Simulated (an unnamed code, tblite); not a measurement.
Cost and result up the ladder for B4C⁺ (the lowest doublet isomer of a short search) (5 atoms). Charge 1, multiplicity 2. Geometry: PBE0-D4/def2-SVP.

```
atom   x (Å)   y (Å)   z (Å)
  B1   0.710  -1.311   0.485
  B2  -0.871   0.586  -0.564
  B3   0.220   1.549   0.091
  B4  -0.606  -0.965  -0.350
  C5   0.546   0.140   0.338
```

The unnamed code on 4 threads of Arm Neoverse V2 on a shared host; xTB runs through tblite. Times are rough, summed over both states, and most runs start from the orbitals of an earlier one. No level here is sound enough to serve as a yardstick. The other state is a quartet at its own geometry.

The xTB rows come from tblite. HSE06 is defined as in plane-wave codes, on full-range PBE exchange. Correlated methods freeze 5 core orbitals. The structure comes from a short search, and lower isomers may exist.

Run but left out: HF/STO-3G, HF/def2-TZVP, HF/def2-TZVPP, PBE-QIDH/def2-TZVP, MP2/def2-TZVP, MP2/def2-TZVPP, CCSD/def2-TZVPP, CCSD(T)/def2-TZVPP (doublet: ⟨S²⟩ 1.15 to 1.53, where a pure state has 0.75).

Correlated methods converge slowly with the basis.

xTB has no spin-polarisation term.

```
                         level  functions  wall time
                      GFN1-xTB         20          -
                      GFN2-xTB         20          -
             BLYP-D4/def2-TZVP        155      3.5 s
PBE-D4/def2-TZVP (with forces)        155      3.6 s
             PBE0-D4/def2-TZVP        155      3.8 s
            HSE06-D4/def2-TZVP        155        4 s
             RPA@PBE/def2-TZVP        155      4.5 s
           r2SCAN-D4/def2-TZVP        155      6.4 s
          r2SCANh-D4/def2-TZVP        155      7.1 s
             ωB97M-V/def2-TZVP        155       12 s
```

(1) Estimate what each level gives for the quartet − doublet (eV).

## Answers

(1) 
```
                         level  quartet − doublet (eV)                                  remarks
                      GFN1-xTB                    2.78                                        –
                      GFN2-xTB                    2.53                                        –
             BLYP-D4/def2-TZVP                    2.14                                        –
PBE-D4/def2-TZVP (with forces)                    2.04  spin-contaminated (⟨S²⟩ 0.84) (doublet)
             PBE0-D4/def2-TZVP                    1.83  spin-contaminated (⟨S²⟩ 0.92) (doublet)
            HSE06-D4/def2-TZVP                    1.84  spin-contaminated (⟨S²⟩ 0.92) (doublet)
             RPA@PBE/def2-TZVP                    2.04  spin-contaminated (⟨S²⟩ 0.84) (doublet)
           r2SCAN-D4/def2-TZVP                    1.74  spin-contaminated (⟨S²⟩ 0.95) (doublet)
          r2SCANh-D4/def2-TZVP                    1.69  spin-contaminated (⟨S²⟩ 0.97) (doublet)
             ωB97M-V/def2-TZVP                    2.06  spin-contaminated (⟨S²⟩ 0.89) (doublet)
```
